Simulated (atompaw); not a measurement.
Building the PAW (atompaw) potential for molybdenum (PBEsol, scalar-relativistic).

atompaw 4.2.0.5 input, output lines left out:

```
Mo 42
GGA-PBESOL scalarrelativistic loggrid 1500 logderivrange -2 5 176
5 5 4 0 0 0
5 0 1
5 1 0
4 2 5
0 0 0
c
c
c
c
v
c
c
c
v
c
v
3
3.00 2.85 2.35 2.45
y
2.95
n
y
2.5
n
y
0.05
n
y
-0.15
y
0.3
n
custom rrkj gramschmidtortho sinc
bessel
3.00
3.00
3.00
3.00
3.00
3.00
3.00
3.00
```

All-electron outer shells of the reference configuration (PBEsol, scalar-relativistic, ld1.x):

```json
{"shell": "4s", "level (eV)": "-64.30", "outermost node (bohr)": "0.51", "outermost maximum (bohr)": "0.99"}
{"shell": "4p", "level (eV)": "-38.46", "outermost node (bohr)": "0.52", "outermost maximum (bohr)": "1.06"}
{"shell": "5s", "level (eV)": "-4.12", "outermost node (bohr)": "1.34", "outermost maximum (bohr)": "2.93"}
{"shell": "4d", "level (eV)": "-3.77", "outermost node (bohr)": "0.53", "outermost maximum (bohr)": "1.38"}
{"shell": "5p", "level (eV)": "-1.01", "outermost node (bohr)": "1.54", "outermost maximum (bohr)": "4.05"}
```

Task: Estimate the cutoffs (Ry, on a coarse ladder) from which the occupation-weighted sum of valence levels, in a spherical-Bessel basis at the reference potential, stays within 10 and 1 mRy of its value at 400 Ry.

Result: 10 Ry and 18 Ry.

Task: What does a ghost test show?

Result: No extra level below or beside the all-electron valence levels (s, p, d, f tested).

Task: Is the overlap operator S = 1 + Σ q|β⟩⟨β| positive definite (Bessel basis up to 400 Ry)?

Result: Yes: its lowest eigenvalue is 0.65 (p channel).

Task: Which valence shell sets the plane-wave cutoff?

Result: 4d: its level needs 12 Ry to come within 1 mRy, against 6 Ry for 5s.

Cost: the atompaw run behind this took 4.1 s (wall time) on one thread (processor not recorded).
